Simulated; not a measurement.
Program: an electronic-structure code.

Input file:

```yaml
crystal:
  periodic: [false, false, false]
  atoms:
    - { symbol: Si, position_ang: [0.036473, -0.117844, 0.033824] }
    - { symbol: O, position_ang: [0.191091, -0.295283, 1.772281] }
    - { symbol: C, position_ang: [-1.135595, -0.301622, 2.400854] }
    - { symbol: H, position_ang: [-1.802355, -1.128617, 2.042293] }
    - { symbol: H, position_ang: [-0.978947, -0.450991, 3.493958] }
    - { symbol: H, position_ang: [-1.701034, 0.65725, 2.273092] }
    - { symbol: Si, position_ang: [2.180491, 0.010827, -0.684463] }
    - { symbol: H, position_ang: [2.939992, -1.175943, -0.318877] }
    - { symbol: H, position_ang: [2.214836, 0.12402, -2.135701] }
    - { symbol: H, position_ang: [2.864782, 1.1721, -0.134476] }
    - { symbol: C, position_ang: [-0.871187, 1.498107, -0.382006] }
    - { symbol: H, position_ang: [-1.937983, 1.458694, -0.105438] }
    - { symbol: H, position_ang: [-0.419326, 2.359399, 0.138436] }
    - { symbol: H, position_ang: [-0.819142, 1.698289, -1.465796] }
    - { symbol: Si, position_ang: [-1.11107, -1.841698, -0.923255] }
    - { symbol: H, position_ang: [-1.70051, -2.7305, 0.068855] }
    - { symbol: H, position_ang: [-2.194341, -1.356251, -1.767675] }
    - { symbol: H, position_ang: [-0.237075, -2.652537, -1.759707] }
basis:
  gaussian: { orbitals: STO-3G }
hamiltonian:
  xc: pbe
  dispersion: d4
md:
  timestep: 0.5
  n_steps: 25
  ensemble: nvt_langevin
  temperature: 500.0
  initial_velocities: maxwell_boltzmann
  seed: 403352
  friction: 0.005
  dt: 0.5
```

Launched with:

```bash
$ dft run input.yaml --threads 1 --pin off --max-ram 2048MiB --backend cpu --events-out ev --progress --plain --runs-dir out
```

**Question.** What happens when this is run?

**Answer.** The input was rejected before any iteration.

```
Error: YAML parse error: error: line 35 column 3: unknown field `dt`, expected one of timestep, n_steps, ensemble, temperature, temperature_schedule, friction, pressure, stress_2d, fix_cell, beads, quantum_up_to, nose_hoover, initial_velocities, initial_site_velocities, seed, constraints, density_extrapolation, masses
  --> <input>:35:3
   |
33 |   seed: 403352
34 |   friction: 0.005
35 |   dt: 0.5
   |   ^ unknown field `dt`, expected one of timestep, n_steps, ensemble, temperature, temperature_schedule, friction, pressure, stress_2d, fix_cell, beads, quantum_up_to, nose_hoover, initial_velocities, initial_site_velocities, seed, constraints, density_extrapolation, masses
```

Time and hardware: the PBE-D4/STO-3G dynamics run behind this (18 atoms in its input) lasted 0.02 s of wall time on one thread of Arm Neoverse V2. The host was shared with other jobs. The program was a development build.
